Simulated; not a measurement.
A set of 12 reactions (ligand exchange), with CCSD(T)/CBS values in kJ/mol:

| reaction | ΔE |
| --- | --- |
| `CCC[CH](Cl)[InH2]` + HCl → `[Cl][InH2]` + `CCCCCl` | -148.2 |
| `[SiH3]C[NH][AlH][SH]` + `CC1N[SiH2]1` → `CC1[SiH2]N1[SiH3]` + `C[NH][AlH][SH]` | -81.5 |
| `[SiH3]C[NH][AlH][SH]` + H–F → `[F][AlH][SH]` + `NC[SiH3]` | -91.7 |
| `O[SiH](F)[SiH3]` + `NBS` → `O[SiH](F)NBS` + SiH₄ | -83.3 |
| `ClC[SiH2][GaH2]` + `B/C=C/O` → `B/C=C\O[SiH2][GaH2]` + `CCl` | -49.5 |
| `[SiH3]B1B[SiH2]1` + `[OH][SnH2][Cl]` → `[SiH3][O][SnH2][Cl]` + `B1B[SiH2]1` | -82.7 |
| `C[Si](F)(F)[GeH3]` + `OC(O)=S` → `OC(=S)[O][GeH3]` + `C[SiH](F)F` | -28.2 |
| `BC(=C)[NH][GeH3]` + `O[SiH2]S[SiH3]` → `BO[SiH2]S[SiH3]` + `C=C[NH][GeH3]` | -107.5 |
| `CC[SiH3]` + `NC(O)O` → `OC(O)N[SiH3]` + `CC` | -47.8 |
| `[NH2][SnH]([F])[O][SiH3]` + `N=C(N)O` → `N=C(N)O[SiH3]` + `[NH2][SnH]([OH])[F]` | 22.6 |
| `[Cl][GeH2][GeH2][Cl]` + `N=CS` → `S/C=[N]/[GeH2][Cl]` + `[Cl][GeH3]` | 14.2 |
| `O=[CH][GeH3]` + `O[SiH](O)O` → `O[SiH](O)[O][GeH3]` + `C=O` | -61.1 |

Isolated molecules relaxed with PBE0-D4/def2-TZVP; ΔE leaves out vibrations. CCSD(T)/CBS adds triple-zeta CCSD(T) − MP2 to the extrapolated MP2 energy (def2 sets, frozen cores). This one scheme is used for every species. Double bonds are as drawn, so ΔE can hold a change between cis and trans. Functionals use def2-TZVPP. B3LYP here is the variant with VWN-RPA as its local correlation; programs differ in this. def2 core potentials past Kr. For Ga, Ge, In, Sn outer-core shells are correlated without core-valence functions, which leaves a few kJ/mol of doubt a bond. Scalar relativity is left out up to krypton. Each species was taken in one conformer, which may not be the lowest. Close contacts that the SMILES don't draw, and that count in the energies: Ga···Cl 2.76 Å in `ClC[SiH2][GaH2]`.

(1) Give the mean, mean absolute and largest difference (level minus CCSD(T)/CBS, kJ/mol) for: PBE0-D4, ωB97X-V, B2PLYP, PBE, r2SCAN, PBE0, B3LYP, HF/def2-TZVPP, CCSD/def2-TZVPP, CCSD(T)/def2-TZVPP, HF/def2-QZVPP, MP2/def2-QZVPP, MP2/CBS(def2), CCSD/CBS(def2). (Estimate.)

The largest T1 diagnostic in the set is 0.016, for `OC(O)=S` (customary mark 0.02).

CCSD(T)/CBS is a level of theory with its own doubt, and the functionals carry their triple-zeta basis error, so these figures describe this set and don't rank the functionals.

Results:

(1) The calculation gave: 
```json
{"level": "PBE0-D4", "mean": "5.6", "mean absolute": "7.9", "largest": "14.7"}
{"level": "ωB97X-V", "mean": "-1.8", "mean absolute": "3.1", "largest": "-14.2"}
{"level": "B2PLYP", "mean": "-4.7", "mean absolute": "4.7", "largest": "-18.6"}
{"level": "PBE", "mean": "8.9", "mean absolute": "12.7", "largest": "24.2"}
{"level": "r2SCAN", "mean": "1.1", "mean absolute": "5.3", "largest": "-15.4"}
{"level": "PBE0", "mean": "4.7", "mean absolute": "9.1", "largest": "-19.7"}
{"level": "B3LYP", "mean": "-3.8", "mean absolute": "6.8", "largest": "-27.7"}
{"level": "HF/def2-TZVPP", "mean": "-19.2", "mean absolute": "20.5", "largest": "-53.3"}
{"level": "CCSD/def2-TZVPP", "mean": "-3.5", "mean absolute": "3.7", "largest": "-7.9"}
{"level": "CCSD(T)/def2-TZVPP", "mean": "-1.2", "mean absolute": "1.7", "largest": "-4.0"}
{"level": "HF/def2-QZVPP", "mean": "-20.3", "mean absolute": "21.8", "largest": "-53.3"}
{"level": "MP2/def2-QZVPP", "mean": "-2.7", "mean absolute": "3.2", "largest": "-7.6"}
{"level": "MP2/CBS(def2)", "mean": "-1.8", "mean absolute": "2.7", "largest": "-6.1"}
{"level": "CCSD/CBS(def2)", "mean": "-2.3", "mean absolute": "2.8", "largest": "-6.6"}
```

Wall times of runs on species here (2 to 16 atoms): PBE0-D4/def2-TZVPP single point (47 runs), 0.15 to 7.5 s each on 2 to 4 threads, plus one NVIDIA H100 GPU for 3 of the runs; wB97X-V/def2-TZVPP single point (47 runs), 0.4 to 20 s each on 2 to 4 threads, plus one NVIDIA H100 GPU for 3 of the runs; CCSD(T)/def2-QZVPP single point (10 runs), 0.75 s to 4.8 min each on 2 to 4 threads, plus one NVIDIA H100 GPU for 2 of the runs; PBE0-D4/def2-TZVP relaxation (47 runs), 0.65 s to 7.6 min each on 2 to 4 threads, plus one NVIDIA H100 GPU for 6 of the runs; CCSD(T)/def2-TZVPP single point (47 runs), 0.25 s to 11 min each on 2 to 4 threads, plus one NVIDIA H100 GPU for 8 of the runs; PBE0-D4/def2-TZVP vibrational analysis (35 runs), 1.2 s to 5.3 min each on 2 to 4 threads, plus one NVIDIA H100 GPU for 2 of the runs. They ran on various AMD EPYC, Arm Neoverse and Intel Xeon processors (where recorded). Some hosts and some GPUs were shared with other jobs. The program was a development build.
